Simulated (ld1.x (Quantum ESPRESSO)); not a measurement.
Building the PAW potential for As (PBE, scalar-relativistic).

arsenic (As), PAW, made with ld1.x (Quantum ESPRESSO) 7.5 (PBE, scalar-relativistic). Core [Ne], reference 3s2 3p6 3d10 4s2 4p3. Waves: 3s (bound): rcut 0.95, rcutus 1.15 bohr; 4s (bound): rcut 0.95, rcutus 1.15 bohr; 3p (bound): rcut 0.85, rcutus 1.20 bohr; 4p (bound): rcut 0.85, rcutus 1.20 bohr; 3d (bound): rcut 0.95, rcutus 1.25 bohr; 3d channel at 0.75 Ry: rcut 0.95, rcutus 1.25 bohr. Local part: all-electron potential smoothed inside 1.05 bohr (lloc = -1). Core correction: Bessel-smoothed model core inside 1.00 bohr. Augmentation charge: PSQ, radius 0.95 bohr.

(1) Is the overlap operator S = 1 + Σ q|β⟩⟨β| positive definite (Bessel basis up to 400 Ry)?

Results:

(1) No: its lowest eigenvalue is -0.025, in the s channel, so the generalised eigenproblem breaks down once the basis is large enough.

Its largest configuration-test error is -0.6 meV (3s2 3p6 3d10 4s2 4p2). Test run stopped at test 3 of 7 (negative rho).

The ghost test of this file was not conclusive. Its overlap operator is not positive definite in a basis up to 400 Ry (lowest eigenvalue s -0.02), so the file is unfit for use: the generalised eigenproblem breaks down once the basis is large enough, and its test numbers describe a broken file.

The run behind this took 1.5 s on one thread (processor not recorded).
